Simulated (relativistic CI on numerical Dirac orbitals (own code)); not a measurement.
Level scheme of Sm46+

These numbers are calculated, not measured: Dirac-Coulomb-Breit CI, separate exchange-only KLI orbitals for each configuration, model QED (radiative potential, 1s self-energy scaled to tabulated hydrogen-like ionisation energies), unscaled Slater integrals (own radial code, finite nucleus).

CI space (outside the closed core [Ne]): 3s2 3p4, 3s 3p5, 3s2 3p3 3d, 3p6, 3s 3p4 3d, 3p5 3d, 3s 3p3 3d2, 3s2 3p2 3d 4p, 3p5 4s, 3s 3p3 3d 4s, 3s2 3p3 4s, 3p5 4p, 3s2 3p3 4p, 3p4 3d 4p, 3s2 3p3 4d, 3s 3p4 4s, 3s2 3p3 4f, 3s 3p4 4p, 3s 3p4 4d, 3s 3p4 4f, 3s2 3p3 5s, 3s2 3p3 5p, 3s2 3p2 4s 4p, 3s2 3p3 5d, 3s2 3p3 5f, 3s2 3p3 5g, 3s 3p3 4s2, 3s 3p4 5s, 3s2 3p2 3d2, 3s2 3p 3d3, 3s 3p2 3d3, 3s2 3p 3d2 4s, 3s2 3p 3d2 4p, 3s2 3p 3d2 4d, 3p4 3d2, 3p3 3d3, 3p3 3d2 4s, 3p3 3d2 4p, 3p3 3d2 4d, 3s2 3p2 3d 4s, 3s 3p2 3d2 4s, 3s2 3p 3d 4s2, 3s2 3p 3d 4s 4p, 3s2 3p 3d 4s 4d, 3p4 3d 4s, 3p3 3d 4s2, 3p3 3d 4s 4p, 3p3 3d 4s 4d, 3s2 3p2 4s2, 3s 3p2 3d 4s2, 3s2 3p 4s2 4p, 3s2 3p 4s2 4d, 3s2 3p2 4p2, 3s2 3p 3d 4p2, 3s 3p2 3d 4p2, 3s2 3p 4s 4p2, 3s2 3p 4p3, 3s2 3p 4p2 4d, 3s 3p3 4s 4p, 3s 3p2 3d 4s 4p, 3s 3p2 4s2 4p, 3s 3p2 4s 4p2, 3s 3p2 4s 4p 4d. Double excitations out of closed p, d and f shells are left out; levels of such configurations are missing from the list, as are those of other unlisted configurations, and high levels can miss mixing partners. These lack a partner that the ground configuration has and come out too high: 3s2 3p3 4f, 3s 3p4 4p, 3s 3p4 4d, 3s 3p4 4f, 3s2 3p3 5s.

The lowest level is 3s2 3p4 3P_2, with 69 % of that term; Hund's rules for 3s2 3p4 give 3P with J = 2, in agreement.

| No. | Configuration | Term | J | E (eV) | % | Next component (%) | Landé g | Lifetime (s) |
| --- | --- | --- | --- | --- | --- | --- | --- | --- |
| 1 | 3s2 3p4 | 3P | 2 | 0.000 | 69 | 29 1D | 1.342 |  |
| 2 | 3s2 3p4 | 1S | 0 | 15.790 | 61 | 38 3P |  | 9.73e-02 |
| 3 | 3s2 3p4 | 3P | 1 | 147.679 | 98 | 1 3s2 3p2 3d2 3P | 1.493 | 2.90e-08 |
| 4 | 3s2 3p4 | 1D | 2 | 155.793 | 69 | 29 3P | 1.140 | 5.93e-08 |
| 5 | 3s2 3p3 3d | 3F° | 2 | 186.751 | 30 | 30 3D° | 1.048 | 2.37e-10 |
| 6 | 3s2 3p3 3d | 3D° | 1 | 192.557 | 29 | 28 5D° | 1.146 | 1.21e-10 |
| 7 | 3s2 3p3 3d | 3P° | 0 | 193.415 | 57 | 31 5D° |  | 2.26e-07 |
| 8 | 3s2 3p3 3d | 3F° | 3 | 193.612 | 28 | 20 3D° | 1.123 | 1.05e-08 |
| 9 | 3s2 3p3 3d | 3F° | 4 | 224.942 | 47 | 30 5D° | 1.267 | 4.88e-06 |
| 10 | 3s2 3p3 3d | 3D° | 2 | 226.920 | 30 | 30 3P° | 1.272 | 2.99e-11 |
| 11 | 3s2 3p3 3d | 3D° | 3 | 245.311 | 35 | 20 1F° | 1.174 | 4.43e-12 |
| 12 | 3s2 3p3 3d | 3D° | 1 | 253.426 | 37 | 31 3P° | 1.044 | 7.07e-12 |
| 13 | 3s 3p5 | 3P° | 2 | 289.761 | 78 | 7 3s2 3p3 3d 3D° | 1.459 | 3.75e-12 |
| 14 | 3s 3p5 | 1P° | 1 | 306.497 | 34 | 30 3P° | 1.176 | 3.01e-12 |
| 15 | 3s2 3p4 | 3P | 0 | 309.498 | 61 | 37 1S |  | 1.11e-08 |
| 16 | 3s2 3p3 3d | 3F° | 2 | 327.215 | 45 | 27 5D° | 1.023 | 1.58e-10 |
| 17 | 3s2 3p3 3d | 5D° | 0 | 327.921 | 49 | 29 1S° |  | 2.04e-10 |
| 18 | 3s2 3p3 3d | 3D° | 1 | 328.658 | 50 | 32 5D° | 0.955 | 1.18e-11 |
| 19 | 3s2 3p3 3d | 3F° | 3 | 333.599 | 34 | 29 3G° | 1.091 | 7.73e-11 |
| 20 | 3s2 3p3 3d | 3G° | 4 | 341.396 | 50 | 34 1G° | 1.054 | 2.04e-07 |
| 21 | 3s2 3p3 3d | 3F° | 2 | 351.081 | 60 | 25 1D° | 0.843 | 1.07e-11 |
| 22 | 3s2 3p3 3d | 3D° | 3 | 360.518 | 59 | 32 5D° | 1.355 | 4.20e-12 |
| 23 | 3s2 3p3 3d | 5D° | 4 | 362.766 | 50 | 21 3G° | 1.287 | 3.76e-08 |
| 24 | 3s2 3p3 3d | 3D° | 3 | 365.568 | 44 | 31 3F° | 1.142 | 1.19e-12 |
| 25 | 3s2 3p3 3d | 3P° | 2 | 368.281 | 34 | 23 3D° | 1.267 | 7.26e-13 |
| 26 | 3s2 3p3 3d | 3D° | 1 | 369.824 | 30 | 26 3S° | 1.186 | 1.13e-12 |
| 27 | 3s2 3p3 3d | 3F° | 4 | 372.766 | 71 | 27 1G° | 1.177 | 1.87e-07 |
| 28 | 3s2 3p3 3d | 3P° | 0 | 373.922 | 46 | 45 1S° |  | 7.55e-11 |
| 29 | 3s2 3p3 3d | 3P° | 1 | 373.968 | 48 | 18 3S° | 1.346 | 1.42e-12 |
| 30 | 3s2 3p3 3d | 3G° | 5 | 375.689 | 99 | 1 3s 3p3 3d2 3G° | 1.192 | 1.85e-07 |

Energies count from the lowest computed level; ° marks odd parity; lifetimes are radiative, by E1, M1, E2, M2, E3 decay to levels of this space only.

The mean weight of the leading LS term, summed over parents, in these 30 levels is 51 %, and that of the leading jj configuration (from the same eigenvectors) 89 %, so jj coupling describes them better and the LS labels are nominal.

At this charge energies of transitions that change n are usually good to better than 1 %, and those within a shell (Δn = 0) to a few per cent.

LS names give the leading component of a level, which can be under half, so a name can repeat, a term be missing and a line seem to break the LS rules.

Timing: the calculation behind this took 14 s of wall time on one thread of Arm Neoverse V2. The host was shared with other jobs.
